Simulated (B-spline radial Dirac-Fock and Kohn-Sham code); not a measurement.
Level of theory: Dirac-Fock energy differences between relaxed states, corrected for Breit and QED terms; a B-spline atomic structure program. Free atoms and ions in their tabulated ground configurations, energies from the vacuum level.

Question: Order these levels by binding energy, lowest first.
A. Sn²⁺ 3p1/2
B. Am²⁺ 5p1/2
C. Th⁴⁺ 4f7/2
D. Ta 4s
E. Tc 3p3/2
F. Th⁷⁺ 4f7/2

Answer: B (317.6 eV), C (379.6 eV), F (426.2 eV), E (441.8 eV), D (578.6 eV), A (787.0 eV).

Values without a named source are computed, but for edge energies of neutral atoms, which are taken from tables.
